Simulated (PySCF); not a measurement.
Molecule: `CCN[SiH2]N`, C$_{2}$H$_{10}$N$_{2}$Si.

Geometry (Å), atoms numbered from 1 in this order:
```xyz
15

C    -2.258   -0.445   -0.380
C    -1.236    0.644   -0.084
N     0.073    0.411   -0.650
Si    1.394   -0.386    0.124
N     2.857    0.254   -0.527
H    -3.240   -0.205    0.059
H    -1.929   -1.414    0.027
H    -2.397   -0.572   -1.466
H    -1.122    0.752    1.008
H    -1.626    1.617   -0.439
H     0.098    0.467   -1.663
H     1.118   -0.176    1.586
H     1.543   -1.866   -0.088
H     3.689   -0.321   -0.570
H     3.084    1.238   -0.441
```

Spin–spin couplings on one PBE0-D3(BJ)/def2-SVP geometry, PySCF 2.14.0 with density-fitted response routines, gas phase, non-relativistic, equivalent pairs averaged (spin–dipole term only in couplings to heteroatoms); isotopes 29Si, 1H, 13C, 15N; functional B3LYP.

Question: How do the couplings (Hz) change with the basis set? Times are CPU seconds on shared hosts with different chips, so compare them loosely. Far from the basis limit: 6-31G*, pcJ-0, def2-TZVP, cc-pVTZ.

Answer: 
| basis set | functions | 1J(Si4,H12) | 1J(C2,H9) | 1J(C1,H6) | 1J(N3,H11) | 1J(N5,H14) | 1J(C1,C2) | 1J(N3,Si4) | core-s |
| --- | --- | --- | --- | --- | --- | --- | --- | --- | --- |
| 6-31G* | 94 | -184.6 | 149.6 | 139.9 | -75.9 | -75.3 | 49.6 | 25.1 | 14 |
| pcJ-0 | 99 | -216.0 | 117.5 | 111.9 | -67.0 | -66.5 | 28.2 | 17.6 | 15 |
| def2-TZVP | 221 | -177.3 | 130.4 | 124.1 | -74.4 | -74.6 | 36.1 | 19.5 | 44 |
| cc-pVTZ | 294 | -165.0 | 122.2 | 117.0 | -67.6 | -67.3 | 26.7 | 20.5 | 77 |

The Fermi-contact term samples the wavefunction at the nucleus, which is why sets with added tight s functions (names with J) are made for couplings.

Hardware used for the timed runs behind this: one thread of Arm Neoverse V1 or Intel Xeon Platinum 8259CL. The machines were shared with other jobs.
